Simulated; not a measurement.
Frontier orbitals of CH₃GaOS (`[OH][GaH][CH]=S`).

Charge 0, multiplicity 1. Correlated methods include outer-core shells of Ga, which these sets cover unevenly. Scalar relativity is left out up to krypton. All single points use the PBE0-D4/def2-TZVP geometry. It is one conformer, not always the lowest. Basis def2-TZVPP, the Gaussian-basis code of the program.

```tsv
functional	HOMO (eV)	LUMO (eV)	gap (eV)
PBE	-5.17	-3.88	1.29
r2SCAN	-5.36	-3.82	1.54
B97M-V	-5.43	-3.75	1.68
PBE0	-6.34	-2.98	3.36
r2SCAN0	-6.47	-2.96	3.51
BHLYP	-7.41	-1.97	5.44
CAM-B3LYP	-7.66	-1.85	5.81
ωB97M-V	-8.50	-0.86	7.64
```

Against PBE, PBE0 changes HOMO and LUMO by −1.18 and +0.90 eV, ωB97M-V by −3.33 and +3.02 eV. A gap of 1.29 eV thus becomes 7.64 eV for the same molecule, so an orbital gap means little without its functional.

Wall times of runs on this molecule (7 atoms): PBE0-D4/def2-TZVPP single point, 3.7 s; PBE0-D4/def2-TZVP vibrational analysis, 87 s. They ran on 2 threads of Intel Xeon Platinum 8488C. The hosts were shared with other jobs. The program was a development build.
